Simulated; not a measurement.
Program: an electronic-structure code. Geometries: PBE0-D4/def2-TZVP. ΔE: electronic, gas phase. CCSD(T)/CBS adds triple-zeta CCSD(T) − MP2 to the extrapolated MP2 energy (def2 sets, frozen cores). Functionals use def2-TZVPP. B3LYP here is the variant with VWN-RPA as its local correlation; programs differ in this. One conformer a species, not always the lowest.

`CCCBN` + silanol → `NB[SiH2]O` + propane  (formal exchange of groups at a B–C bond)

```json
{"level": "r2SCAN-D4", "ΔE (kJ/mol)": "10.9", "difference from CCSD(T)/CBS": "-4.1"}
{"level": "B3LYP-D4", "ΔE (kJ/mol)": "11.4", "difference from CCSD(T)/CBS": "-3.6"}
{"level": "B2PLYP", "ΔE (kJ/mol)": "13.5", "difference from CCSD(T)/CBS": "-1.5"}
{"level": "PBE", "ΔE (kJ/mol)": "3.3", "difference from CCSD(T)/CBS": "-11.7"}
{"level": "r2SCAN", "ΔE (kJ/mol)": "10.4", "difference from CCSD(T)/CBS": "-4.6"}
{"level": "B3LYP", "ΔE (kJ/mol)": "9.7", "difference from CCSD(T)/CBS": "-5.3"}
{"level": "CCSD(T)/def2-TZVPP", "ΔE (kJ/mol)": "14.8", "difference from CCSD(T)/CBS": "-0.2"}
{"level": "MP2/def2-QZVPP", "ΔE (kJ/mol)": "20.2", "difference from CCSD(T)/CBS": "5.2"}
{"level": "MP2/CBS(def2)", "ΔE (kJ/mol)": "20.1", "difference from CCSD(T)/CBS": "5.1"}
{"level": "CCSD/CBS(def2)", "ΔE (kJ/mol)": "15.7", "difference from CCSD(T)/CBS": "0.7"}
{"level": "CCSD(T)/CBS", "ΔE (kJ/mol)": "15.0", "difference from CCSD(T)/CBS": "0"}
```

Largest T1 diagnostic among the species: 0.013.

From PBE to PBE0 (25 % exact exchange), in def2-TZVPP and without D4, ΔE moves by +4.2 kJ/mol.

CCSD(T)/CBS has its own doubt, a few kJ/mol and more with outer-core shells, so smaller differences from it don't rank the levels.

Wall times of runs on species here (6 to 15 atoms): PBE0-D4/def2-TZVPP single point (4 runs), 1 to 2.5 s each on 2 to 4 threads; r2SCAN-D4/def2-TZVPP single point (4 runs), 2 to 4.8 s each on 2 to 4 threads; PBE0-D4/def2-TZVP relaxation (4 runs), 6 to 37 s each on 2 to 4 threads; PBE0-D4/def2-TZVP vibrational analysis (3 runs), 22 s to 1.7 min each on 2 threads. They ran on AMD EPYC 9R14 or Arm Neoverse V2 (where recorded). Some hosts were shared, and the program was a development build.
